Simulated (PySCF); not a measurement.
A PySCF script (with the pyscf-properties extension) for the NMR shieldings of SMILES C[SiH2][Si@H](C)Br, C$_{2}$H$_{9}$BrSi$_{2}$, on a GFN2-xTB geometry:

```python
import basis_set_exchange as bse
import numpy as np
from pyscf import gto, dft
from pyscf.prop import nmr

atoms = """
C     2.469870   -0.394492    0.695147
Si    1.003616    0.707782    0.217641
Si   -0.899172   -0.579897   -0.111751
C    -2.453227    0.437946   -0.497568
Br   -1.405152   -1.706977    1.777488
H     2.672544   -1.141351   -0.068411
H     2.281881   -0.921002    1.627342
H     3.374022    0.193189    0.826584
H     1.307438    1.423062   -1.030083
H     0.792556    1.710916    1.270633
H    -0.823761   -1.689588   -1.068643
H    -3.335707   -0.189133   -0.598479
H    -2.655477    1.160915    0.289252
H    -2.330111    0.988156   -1.425988
"""
names = dict.fromkeys(["C", "Si", "Br", "H"], "pcSseg-1")
basis = {el: gto.basis.parse(bse.get_basis(n, elements=[el], fmt="nwchem")) for el, n in names.items()}
mol = gto.M(atom=atoms, basis=basis, charge=0, verbose=0)
mf = dft.RKS(mol, xc="PBE0")
mf.grids.level = 2
mf.grids.alignment = dft.numint.BLKSIZE   # the property module wants whole blocks of grid points
mf.conv_tol = 1e-9
mf.kernel()

calc = nmr.RKS(mf)   # GIAO
C = mf.mo_coeff
Co = C[:, mf.mo_occ > 0]
resp = mf.gen_response(singlet=True, hermi=2)
def vind(x):   # induced exchange potential for any number of trial vectors
    d = np.einsum("pi,xij,qj->xpq", C, 2 * x.reshape(-1, C.shape[1], Co.shape[1]), Co, optimize=True)
    return np.einsum("xpq,pi,qj->xij", resp(d - d.transpose(0, 2, 1)), C, Co, optimize=True).ravel()
mo1, _ = nmr.rhf.solve_mo1(calc, with_cphf=vind)
sigma = calc.kernel(mo1)
for i, s in enumerate(sigma):   # ppm
    w = np.linalg.eigvalsh((s + s.T) / 2)
    print("%2d %-2s iso %8.1f  s11 %8.1f  s22 %8.1f  s33 %8.1f" % (i, mol.atom_pure_symbol(i), w.mean(), *w))
```

Question: What are the results?

Answer: 
```
 0 C  iso    197.8  s11    192.1  s22    199.9  s33    201.4
 1 Si iso    423.4  s11    398.3  s22    408.9  s33    463.0
 2 Si iso    346.1  s11    280.0  s22    367.7  s33    390.7
 3 C  iso    183.0  s11    169.5  s22    183.9  s33    195.6
 4 Br iso   2761.8  s11   2612.5  s22   2814.5  s33   2858.5
 5 H  iso     31.6  s11     26.9  s22     29.0  s33     38.9
 6 H  iso     31.2  s11     25.6  s22     30.4  s33     37.7
 7 H  iso     31.3  s11     26.0  s22     27.8  s33     40.1
 8 H  iso     27.8  s11     23.9  s22     26.2  s33     33.3
 9 H  iso     27.7  s11     24.4  s22     26.2  s33     32.6
10 H  iso     26.0  s11     22.2  s22     24.2  s33     31.7
11 H  iso     30.7  s11     25.8  s22     28.8  s33     37.6
12 H  iso     31.0  s11     27.2  s22     29.2  s33     36.7
13 H  iso     31.5  s11     26.5  s22     28.4  s33     39.7
```

These numbers come from an equivalent density-fitted implementation of the same equations, which agrees with the script to about 0.01 ppm for H and up to a few tenths of a ppm for heavy atoms, so last digits may differ.

Relativistic effects, spin–orbit coupling among them, are left out; they matter for Br and for the light atoms bonded to it.

Size and cost of the density-fitted run: 168 basis functions, 42 s wall time on 1 thread of an Arm Neoverse N1, shared host; peak memory 0.83 GiB.
